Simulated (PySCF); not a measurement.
Point-charge models of `C[C@H]1OCC=C1CF` against its computed dipole.

Coordinates (GFN2-xTB, Å) and charges (e) from the PBE0/pcSseg-1 density (PySCF):

| atom | x | y | z | Mulliken | IAO | Hirshfeld | ESP-fitted |
| --- | --- | --- | --- | --- | --- | --- | --- |
| C1 | -1.092 | -1.531 | 0.472 | -0.2180 | -0.4352 | -0.1280 | -0.4938 |
| C2 | -0.735 | -0.387 | -0.483 | +0.0885 | +0.0938 | +0.0463 | +0.5185 |
| O3 | -1.624 | 0.710 | -0.316 | -0.5253 | -0.4105 | -0.1527 | -0.4851 |
| C4 | -0.924 | 1.842 | 0.175 | +0.1681 | -0.0535 | +0.0009 | +0.1186 |
| C5 | 0.518 | 1.449 | 0.174 | -0.1702 | -0.1818 | -0.0613 | -0.2575 |
| C6 | 0.635 | 0.188 | -0.213 | -0.3609 | -0.0397 | -0.0177 | -0.0824 |
| C7 | 1.867 | -0.633 | -0.371 | +0.3364 | +0.0412 | +0.0290 | +0.0277 |
| F8 | 2.996 | 0.114 | -0.157 | -0.3333 | -0.3227 | -0.1143 | -0.2157 |
| H9 | -0.929 | -1.225 | 1.502 | +0.1095 | +0.1443 | +0.0384 | +0.1394 |
| H10 | -0.487 | -2.408 | 0.255 | +0.1031 | +0.1359 | +0.0413 | +0.0971 |
| H11 | -2.141 | -1.784 | 0.346 | +0.1315 | +0.1559 | +0.0460 | +0.1400 |
| H12 | -0.826 | -0.747 | -1.520 | +0.1172 | +0.1302 | +0.0351 | -0.0163 |
| H13 | -1.276 | 2.097 | 1.186 | +0.1188 | +0.1366 | +0.0395 | +0.0733 |
| H14 | -1.123 | 2.698 | -0.482 | +0.1238 | +0.1432 | +0.0426 | +0.0712 |
| H15 | 1.303 | 2.126 | 0.451 | +0.0727 | +0.1668 | +0.0551 | +0.1710 |
| H16 | 1.891 | -1.455 | 0.356 | +0.1214 | +0.1480 | +0.0494 | +0.1058 |
| H17 | 1.940 | -1.042 | -1.386 | +0.1166 | +0.1475 | +0.0502 | +0.0882 |

Problem. Compute μ = Σ q r for each scheme (1 e·Å = 4.803 D) and compare with the dipole of the full density.

Solution. The full density gives (0.08, -0.87, 0.16) D, 0.89 D in size; dipole vectors point from the negative to the positive end.

```
    scheme     μx     μy     μz  size (D)  share of the full size (%)  angle to the full dipole (°)
  Mulliken  -0.42  -2.85   0.38      2.91                         328                            14
       IAO  -0.39  -1.51   0.03      1.56                         176                            22
 Hirshfeld   0.01  -0.56  -0.02      0.56                          63                            13
ESP-fitted   0.07  -0.86   0.19      0.89                         100                             2
```

Problem. Which set comes closest?

Solution. Length of the difference vector: ESP-fitted 0.03 D, Hirshfeld 0.37 D, IAO 0.80 D, Mulliken 2.06 D. Closest: ESP-fitted. 

Problem. What is left for the Hirshfeld atoms' own dipoles?

Solution. The Hirshfeld atoms' densities add up to the full density, so μ = Σ q r + Σ (atomic dipoles). The atomic dipoles sum to (0.08, -0.87, 0.16) − (0.01, -0.56, -0.02) = (0.07, -0.31, 0.18) D, 0.37 D in size.

Problem. With the origin at the mean of the coordinates, (0.000, 0.001, -0.001) Å, which are the largest single terms, by size, of the Hirshfeld dipole along the direction of the full one?

Solution. C1 -0.91, O3 +0.66, H14 -0.58, H15 -0.50, H10 +0.47 D; all 17 atoms together +0.54 D. The single terms depend on the origin, their sum doesn't.

Problem. Give the size of the full dipole in other units.

Solution. 0.89 D = 0.349 au = 0.185 e·Å = 2.96 × 10⁻³⁰ C·m.

Geometry: GFN2-xTB, one conformer, isolated molecule.

Conformer computed: `[CH3:1][C@H:2]1[O:3][CH2:4][CH:5]=[C:6]1[CH2:7][F:8]`: C5–C6–C7–F8 -5°.

Run time: the PBE0/pcSseg-1 NMR shielding run behind this (17 atoms in its input) took 24 s of wall time on one thread of Arm Neoverse V1, with a peak memory of 0.83 GiB. The host was shared with other jobs.
